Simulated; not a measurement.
The numbers below are computed, except where a source is named.
All-electron atom: Lr+ in [Rn] 5f14 7s2 (the NIST ground configuration). Code: a radial shooting solver on a logarithmic mesh with Libxc functionals. Model: non-relativistic Kohn-Sham, r2SCAN, spin-polarised, spherical densities, point nucleus; meta-GGA in the generalised Kohn-Sham scheme; relativity is left out, which matters for an element this heavy.

Unscreened Slater integrals over Kohn-Sham orbitals (hartree). They are taken over the spin-up orbitals.

| integral | value |
|---|---|
| F0(7s,7s) | 0.23580 |
| F0(7s,5f) | 0.30246 |
| G3(7s,5f) | 0.0097249 |
| F0(7s,6p) | 0.29034 |
| G1(7s,6p) | 0.018831 |
| F0(5f,5f) | 0.98825 |
| F2(5f,5f) | 0.49534 |
| F4(5f,5f) | 0.32592 |
| F6(5f,5f) | 0.24040 |
| F0(5f,6p) | 0.66585 |
| F2(5f,6p) | 0.25328 |
| G2(5f,6p) | 0.12455 |
| G4(5f,6p) | 0.097208 |
| F0(6p,6p) | 0.56099 |
| F2(6p,6p) | 0.30792 |

Timing: the calculation behind this needed 0.23 s on one thread (processor not recorded).
